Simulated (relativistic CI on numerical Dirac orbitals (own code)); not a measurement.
# Lr89+: computed level list

Method of calculation: Dirac-Coulomb-Breit CI, separate exchange-only KLI orbitals for each configuration, model QED (radiative potential, 1s self-energy scaled to tabulated hydrogen-like ionisation energies), unscaled Slater integrals (own radial code, finite nucleus).

CI space (outside the closed core [Ne]): 3s2 3p2, 3s2 3p 3d, 3s 3p3, 3s2 3d2, 3p4, 3s 3p2 3d, 3p2 3d2, 3s 3p 3d2, 3p3 3d, 3s2 3d 4s, 3s2 3d 4p, 3s2 3p 4s, 3s 3p 3d 4s, 3s2 3p 4p, 3p3 4s, 3s 3p 3d 4p, 3s2 3p 4d, 3s2 3p 4f, 3p3 4p, 3s 3p2 4s, 3p2 3d 4s, 3s 3p2 4p, 3p2 3d 4p, 3s 3p2 4d, 3s 3p2 4f, 3s2 4s2, 3s2 3p 5s, 3s2 4s 4p, 3s2 3p 5p, 3s2 3p 5d, 3s2 4p2, 3s2 3p 5f, 3s2 3p 5g, 3s 3p 4s2, 3s 3p 4s 4p, 3s 3p2 5s. Levels of other configurations are missing.

The lowest level is 3s2 3p2 3P_0, with 67 % of that term; Hund's rules for 3s2 3p2 give 3P with J = 0, in agreement.

```csv
No.,Configuration,Term,J,E (Ry),%,Lifetime (s),jj configuration (%)
1,3s2 3p2,3P,0,0.000,67,,3p1/2^2 (100)
2,3s2 3p2,3P,1,137.269,100,2.76e-11,3p1/2 3p3/2 (100)
3,3s2 3p2,1D,2,138.184,66,3.11e-10,3p1/2 3p3/2 (100)
4,3s 3p3(2P°),3P°,2,159.153,48,1.36e-11,3s 3p3/2 (96)
5,3s 3p3(2P°),1P°,1,161.500,22,1.27e-13,3s 3p3/2 (68)
6,3s2 3p 3d,3F°,2,161.796,73,3.46e-11,3p1/2 3d3/2 (97)
7,3s2 3p 3d,3D°,1,168.018,34,7.98e-15,3p1/2 3d3/2 (68)
8,3s 3p2(1S)<2S> 3d,3D,1,184.294,48,7.22e-12,3s 3p1/2^2 3d3/2 (100)
9,3s 3p2(1S)<2S> 3d,3D,2,185.198,30,6.98e-12,3s 3p1/2^2 3d3/2 (100)
10,3s2 3p 3d,3P°,2,191.436,47,4.94e-13,3p1/2 3d5/2 (99)
11,3s2 3p 3d,3F°,3,191.741,47,6.06e-13,3p1/2 3d5/2 (100)
12,3s 3p2(1S)<2S> 3d,3D,3,213.439,39,5.89e-13,3s 3p1/2^2 3d5/2 (100)
13,3s 3p2(1S)<2S> 3d,3D,2,215.153,26,5.54e-13,3s 3p1/2^2 3d5/2 (100)
14,3s2 3p2,3P,2,276.491,65,6.47e-12,3p3/2^2 (99)
15,3s2 3p2,1S,0,278.784,66,8.13e-12,3p3/2^2 (99)
16,3s 3p3(2D°),3D°,2,294.987,50,8.93e-14,3s 3p1/2 3p3/2^2 (93)
17,3s 3p3(2D°),3D°,3,297.259,94,1.32e-13,3s 3p1/2 3p3/2^2 (94)
18,3s 3p3(2P°),3P°,0,298.022,75,9.82e-14,3s 3p1/2 3p3/2^2 (75)
19,3s 3p3(2D°),1D°,2,299.353,43,4.46e-14,3s 3p1/2 3p3/2^2 (57)
20,3s 3p3(2P°),3P°,1,299.767,22,7.05e-14,3s 3p1/2 3p3/2^2 (64)
21,3s 3p3(2P°),3P°,1,301.669,35,1.25e-14,3s 3p1/2 3p3/2^2 (99)
22,3s2 3p 3d,3F°,3,303.505,49,1.89e-14,3p3/2 3d3/2 (94)
23,3s2 3p 3d,3P°,0,304.955,75,1.14e-14,3p3/2 3d3/2 (75)
24,3s2 3p 3d,3P°,1,305.012,34,8.62e-15,3p3/2 3d3/2 (64)
25,3s 3p3(2D°),1D°,2,305.279,34,7.19e-15,3p3/2 3d3/2 (51)
26,3s 3p2(3P)<4P> 3d,5F,2,318.318,36,5.17e-13,3s 3p1/2 3p3/2 3d3/2 (89)
27,3s 3p2(3P)<4P> 3d,5D,0,318.823,77,2.58e-12,3s 3p1/2 3p3/2 3d3/2 (97)
28,3s 3p2(3P)<4P> 3d,5D,1,319.055,48,6.48e-13,3s 3p1/2 3p3/2 3d3/2 (100)
29,3s 3p2(3P)<4P> 3d,5F,3,319.734,39,5.59e-13,3s 3p1/2 3p3/2 3d3/2 (99)
30,3s 3p2(1D)<2D> 3d,3G,4,321.734,33,5.18e-12,3s 3p1/2 3p3/2 3d3/2 (99)
31,3p4,3P,2,321.977,32,6.38e-14,3s 3p1/2 3p3/2 3d3/2 (50)
32,3s 3p2(3P)<2P> 3d,3F,2,323.051,48,4.07e-14,3s 3p1/2 3p3/2 3d3/2 (81)
33,3p4,1S,0,323.798,35,5.67e-14,3p3/2^2 (53)
34,3s 3p2(3P)<4P> 3d,3D,3,324.308,26,1.67e-14,3s 3p1/2 3p3/2 3d3/2 (99)
35,3s 3p2(1D)<2D> 3d,3P,1,324.932,22,1.55e-14,3s 3p1/2 3p3/2 3d3/2 (99)
36,3s 3p2(1D)<2D> 3d,3G,3,325.158,29,1.57e-14,3s 3p1/2 3p3/2 3d3/2 (99)
37,3s 3p2(3P)<2P> 3d,3D,1,325.309,42,1.47e-14,3s 3p1/2 3p3/2 3d3/2 (100)
38,3s 3p2(1D)<2D> 3d,3D,2,325.895,25,1.05e-14,3s 3p1/2 3p3/2 3d3/2 (80)
39,3s2 3p 3d,3F°,4,328.065,99,1.64e-11,3p3/2 3d5/2 (99)
40,3s2 3d2,3F,2,328.163,23,7.98e-15,3s 3p1/2 3p3/2 3d3/2 (48)
41,3s 3p2(1D)<2D> 3d,3D,1,328.769,36,7.70e-15,3s 3p1/2 3p3/2 3d3/2 (99)
42,3s2 3d2,3P,0,329.117,25,9.79e-15,3d3/2^2 (39)
43,3s2 3p 3d,1D°,2,329.317,44,6.74e-13,3p3/2 3d5/2 (99)
44,3s2 3p 3d,3D°,3,331.421,67,2.96e-13,3p3/2 3d5/2 (98)
45,3s2 3d2,3F,2,332.601,32,5.32e-15,3s 3p1/2 3p3/2 3d3/2 (49)
46,3s2 3p 3d,1P°,1,332.757,61,3.95e-13,3p3/2 3d5/2 (99)
47,3s2 3d2,3P,0,335.502,34,4.80e-15,3d3/2^2 (53)
48,3s 3p<3P°> 3d2(3F),5G°,2,343.698,33,3.59e-13,3s 3p1/2 3d3/2^2 (74)
49,3s 3p2(3P)<4P> 3d,5D,4,346.101,46,3.26e-12,3s 3p1/2 3p3/2 3d5/2 (99)
50,3p3(2P°) 3d,3P°,0,346.152,42,2.19e-13,3p3/2 3d3/2 (64)
51,3s 3p<1P°> 3d2(3F),3G°,3,346.342,21,1.52e-12,3s 3p1/2 3d3/2^2 (73)
52,3s 3p<3P°> 3d2(3F),5G°,2,346.611,19,4.26e-14,3p3/2 3d3/2 (55)
53,3p3(2P°) 3d,3D°,1,347.210,29,7.52e-14,3p3/2 3d3/2 (80)
54,3s 3p2(3P)<4P> 3d,3P,2,348.490,33,1.29e-13,3s 3p1/2 3p3/2 3d5/2 (96)
55,3p3(2P°) 3d,3F°,3,348.526,20,1.56e-14,3p3/2 3d3/2 (72)
56,3s 3p2(1D)<2D> 3d,3G,5,348.673,65,1.87e-11,3s 3p1/2 3p3/2 3d5/2 (100)
57,3s 3p2(3P)<4P> 3d,3F,3,349.538,37,3.43e-13,3s 3p1/2 3p3/2 3d5/2 (99)
58,3s 3p2(1D)<2D> 3d,3D,3,350.705,61,1.35e-13,3s 3p1/2 3p3/2 3d5/2 (95)
59,3s 3p2(3P)<4P> 3d,3P,1,351.069,32,3.10e-13,3s 3p1/2 3p3/2 3d5/2 (99)
60,3s 3p2(1D)<2D> 3d,3F,4,351.226,42,1.95e-13,3s 3p1/2 3p3/2 3d5/2 (95)
61,3s 3p<1P°> 3d2(3F),3D°,1,351.375,33,1.34e-14,3s 3p1/2 3d3/2^2 (98)
62,3s 3p<3P°> 3d2(1S),3P°,0,351.616,34,1.05e-14,3s 3p1/2 3d3/2^2 (64)
63,3s 3p2(1D)<2D> 3d,1D,2,351.668,34,8.76e-14,3s 3p1/2 3p3/2 3d5/2 (97)
64,3s 3p2(3P)<2P> 3d,3D,3,352.199,35,3.19e-14,3s 3p1/2 3p3/2 3d5/2 (81)
65,3s 3p<3P°> 3d2(1S),3P°,1,352.344,22,1.01e-14,3s 3p1/2 3d3/2^2 (83)
66,3s 3p2(3P)<2P> 3d,3F,4,352.450,52,5.56e-14,3s 3p1/2 3p3/2 3d5/2 (82)
67,3s 3p2 3d,3D,1,352.751,27,6.89e-14,3s 3p1/2 3p3/2 3d5/2 (81)
68,3s 3p<3P°> 3d2(3F),3D°,2,352.800,24,7.71e-15,3s 3p1/2 3d3/2^2 (81)
69,3s 3p2 3d,3P,2,354.064,20,1.20e-13,3s 3p1/2 3p3/2 3d5/2 (68)
70,3s 3p2(3P)<2P> 3d,1F,3,354.275,29,2.20e-14,3s 3p1/2 3p3/2 3d5/2 (81)
```

Energies count from the lowest computed level; ° marks odd parity; lifetimes are radiative, by E1, M1, E2, M2 decay to levels of this space only. Percentages are summed over parent terms; the parents shown are those of the largest component, closed shells are left out there, and <> holds an intermediate term. Filled j subshells are mostly left out of the jj labels.

The mean weight of the leading LS term, summed over parents, in these 70 levels is 43 %, and that of the leading jj configuration (from the same eigenvectors) 85 %, so jj coupling describes them better and the LS labels are nominal.

At this charge energies of transitions that change n are usually good to better than 1 %, and those within a shell (Δn = 0) to a few per cent.

LS names give the leading component of a level, which can be under half, so a name can repeat, a term be missing and a line seem to break the LS rules.

Time and hardware: the run behind this took 3.1 s of wall time on one thread (processor not recorded).
